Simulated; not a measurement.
Geometry (Å), basis def2-SVPD:
```xyz
1

Na     0.00000     0.00000     0.00000
```

Output of a run of the program:

```
Functional definition: HF
integrals: 0.00 GiB planned
97 factors; integrals over basis functions are off by at most 8.7e-5 eV
mean field: 0.04 GiB planned
mean field evaluation 1: about -4402.2620 eV, gradient 7.2e-1 eV
mean field evaluation 2: about -4402.2612 eV, gradient 7.0e-1 eV
mean field evaluation 4: about -4402.2732 eV, gradient 6.3e-3 eV
mean field evaluation 8: about -4402.2729 eV, gradient 1.1e-6 eV
mean field evaluation 16: about -4399.8796 eV, gradient 1.4e0 eV
mean field evaluation 32: about -4399.6007 eV, gradient 3.6e-1 eV
mean field -4402.27288355 eV, -161.7805445029 hartree, gradient 8.4e-6 eV, S^2 0.000000; 1 other end points of the search recorded, 0 dependent functions left out; unrestricted orbitals would lower it
determinant -4402.27288355 eV, -161.7805445029 hartree, with singles and doubles -4403.00367425 eV, -161.8074005655 hartree
determinant -4399.60537599 eV, -161.6825154081 hartree, with singles and doubles -4399.92927368 eV, -161.6944184287 hartree
5 core orbitals not correlated
reference -4402.27288355 eV, -161.7805445029 hartree; 1, 1 occupied and 12, 12 virtual orbitals, 97 factors
second order -0.41518188 eV of doubles, -0.00000000 eV of singles
coupled cluster: 0.03 GiB planned
cycle   1  -0.73110099 eV  change   -3.1e-4 eV  update   2.0e-4
cycle   2  -0.73134896 eV  change   -2.5e-4 eV  update   9.6e-5
cycle   3  -0.73137742 eV  change   -2.8e-5 eV  update   1.8e-5
cycle   4  -0.73137512 eV  change    2.3e-6 eV  update   3.1e-6
cycle   5  -0.73137465 eV  change    4.7e-7 eV  update   8.0e-7
coupled cluster: 0.03 GiB planned
perturbative correction 0.00000000 eV, 0.0000000002 hartree
Total energy: -4403.00425820 eV, -161.8074220253 hartree
```

Question: Write an input that produces this run.

Answer: One answer among several that fit: 
Input:
```yaml
crystal:
  periodic: [false, false, false]
  atoms:
    - {symbol: Na, position_ang: [0.00000000, 0.00000000, 0.00000000]}
basis:
  gaussian:
    orbitals: def2-SVPD
total_charge: -1
magnetization: {spin_polarized: false}
correlation: {method: ccsd_t, electrons: outside_noble_gas}
scf: {lower_state_search: full}
```
